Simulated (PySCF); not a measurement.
Al(H)2(NHtBu), SMILES CC(C)(C)[NH][AlH2] (GFN2-xTB optimised geometry):

```
18

Al     0.857     1.416     0.000
H      2.402     1.416     0.000
H      0.141     2.784     0.000
N     -0.065    -0.107    -0.002
C     -0.448    -0.752    -1.259
C     -1.975    -0.835    -1.371
C      0.111     0.119    -2.377
C      0.154    -2.160    -1.339
H     -0.409    -0.657     0.778
H     -2.402     0.163    -1.296
H     -2.266    -1.275    -2.321
H     -2.381    -1.446    -0.567
H     -0.127    -0.277    -3.361
H      1.196     0.189    -2.271
H     -0.300     1.128    -2.287
H     -0.091    -2.628    -2.290
H      1.235    -2.103    -1.240
H     -0.234    -2.784    -0.536
```

Computed with CAM-B3LYP/def2-SVP (PySCF).

Question: What are the frontier orbital energies and the dipole moment?

Answer: HOMO-2 -10.25 eV, HOMO-1 -9.71 eV, HOMO -7.42 eV, LUMO 0.10 eV, LUMO+1 2.08 eV; dipole moment 1.49 D.

On the same geometry PBE/def2-SVP (PySCF 2.14.0) gives HOMO-2 -7.47 eV, HOMO-1 -6.91 eV, HOMO -4.69 eV, LUMO -1.69 eV, LUMO+1 0.32 eV; dipole moment 1.55 D.

Meta-Löwdin charges at CAM-B3LYP/def2-SVP: Al1 0.65, H2 -0.19, H3 -0.19, N4 -0.62, C5 0.19, C6 -0.29, C7 -0.29, C8 -0.29, H9 0.19, H10 0.10, H11 0.09, H12 0.09, H13 0.11, H14 0.10, H15 0.10, H16 0.09, H17 0.10, H18 0.09.
